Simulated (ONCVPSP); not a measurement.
# What one change does to a pseudopotential (Pu (Z = 94), ONCV)

- Element: Pu (Z = 94)
- Generator: ONCVPSP 4.0.1
- Type: optimised norm-conserving Vanderbilt (ONCV)
- Functional: PBE
- Relativity: scalar-relativistic
- Frozen core: [Xe] 4f14 5d10
- Valence charge: 16
- Reference configuration: 5f6 6s2 6p6 7s2
- Partial waves: 6s+7s: rc 1.95 bohr, ncon 3, nbas 8, qcut 5.2 1/bohr, 2 projectors; 6p: rc 2.35 bohr, ncon 4, nbas 7, qcut 5.2 1/bohr, 1 projector; d scattering state at 0.15 Ha: rc 2.55 bohr, ncon 4, nbas 8, qcut 3.5 1/bohr, 2 projectors, debl 0.5 Ha; 5f: rc 1.65 bohr, ncon 4, nbas 9, qcut 10.6 1/bohr, 1 projector
- Local potential: polynomial inside 1.15 bohr (lpopt 5, dvloc0 1 Ha)
- Core correction: polynomial model core, fcfact 0.2

In the d channel the program set the typed energies aside and used 0.050, 0.550 Ha.

Change: all radii but the core radius scaled by about 0.88 (s 1.72, p 2.08, d 2.26, f 1.46 bohr); local potential polynomial inside 1.02 bohr (lpopt 5, dvloc0 1 Ha).

Cutoffs: the cutoffs (Ha) at which the residual kinetic energy of the hardest occupied pseudo-wave falls to 1 and 0.1 mHa per electron; they do not see the model core or the augmentation charge, which bear on the density cutoff. Errors are all-electron minus pseudo energies relative to the spin-unpolarised reference configuration.

Q: What does the change do?

A: The potential gets harder (43 Ha and 48 Ha → 47 Ha and 52 Ha); both files keep a bound ghost (p, s); the lowest positive-energy flag moves from d at 60.8 eV to d at 17.2 eV; the number of tests with a reliable result goes from 3 to 2. A smaller radius makes the pseudo-wave follow the all-electron one further in, where it bends more sharply, so more plane waves are needed.

```csv
quantity,base,changed
"cutoff, loose",43 Ha,47 Ha
"cutoff, tight",48 Ha,52 Ha
loose cutoff by channel,"s 11 Ha, p 9.5 Ha, f 43 Ha","s 12 Ha, p 11 Ha, f 47 Ha"
bound ghosts,"s, p","s, p"
GHOST(+) flags under 300 eV,d at 60.8 eV,d at 17.2 eV
tests with a reliable result,3 of 4,2 of 4
"error for 5f6 6s2 6p6 7s1, meV [ΔE 6.33 eV]",-4.2,-4.3
"error for 5f6 6s2 6p6 7s0, meV [ΔE 18.05 eV]",-12,-12
"rms error of d²Exc/dni dnj with the model core, mHa",1.19,0.94
```

 A true bound ghost makes a file unfit for plane-wave use even where its test errors are small: the radial tests pick states by their node count and pass the ghost by.

Of two timed runs behind this, the shorter took 4.4 s of wall time and the longer 4.9 s, on one thread (processor not recorded).
